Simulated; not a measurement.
Consider the redistribution: `Cl[SiH2][ZnH]` + `C=CN(C)[SiH2]Cl` → `C=CN([SiH2]Cl)[SiH2]Cl` + `[CH3][ZnH]`.

Program: an electronic-structure code. Geometries: PBE0-D4/def2-TZVP. ΔE: electronic, gas phase. CCSD(T)/CBS is the MP2 limit (def2-TZVPP, def2-QZVPP) plus CCSD(T) − MP2 in def2-TZVPP, frozen cores. DFT in def2-TZVPP. Scalar relativity is left out up to krypton. One conformer a species, not always the lowest.

CCSD(T)/CBS gives -22.1 kcal/mol.

(1) Another level gave -17.5 kcal/mol. Which?
A. PBE/def2-TZVPP
B. r2SCAN0-D4/def2-TZVPP
C. ωB97M-V/def2-TZVPP
D. LDA (SPW92)/def2-TZVPP

Largest T1 diagnostic among the species: 0.014.

Results:

(1) D. LDA (SPW92) -17.5, ωB97M-V -21.3, r2SCAN0-D4 -20.2, PBE -16.0 kcal/mol.

Leaving LDA and LC-ωPBE aside and taking each functional with its dispersion term where it has one, the values, not all of them listed here, spread over 3.9 kcal/mol, from ωB97M-V to PBE-D4. LDA lies −1.5 kcal/mol from PBE without D4. From PBE to PBE0 (25 % exact exchange), in def2-TZVPP and without D4, ΔE moves by −0.8 kcal/mol.

CCSD(T)/CBS has its own doubt, a few kJ/mol, so smaller differences from it don't rank the levels.

Wall times of runs on species here: PBE0-D4/def2-TZVP vibrational analysis (4 runs), 20 s to 2 min each. They ran on 2 to 4 threads of AMD EPYC 7B13 or Arm Neoverse V2 (where recorded), plus one NVIDIA H100 GPU for 2 of the runs. Some shared hosts and GPUs; development build.
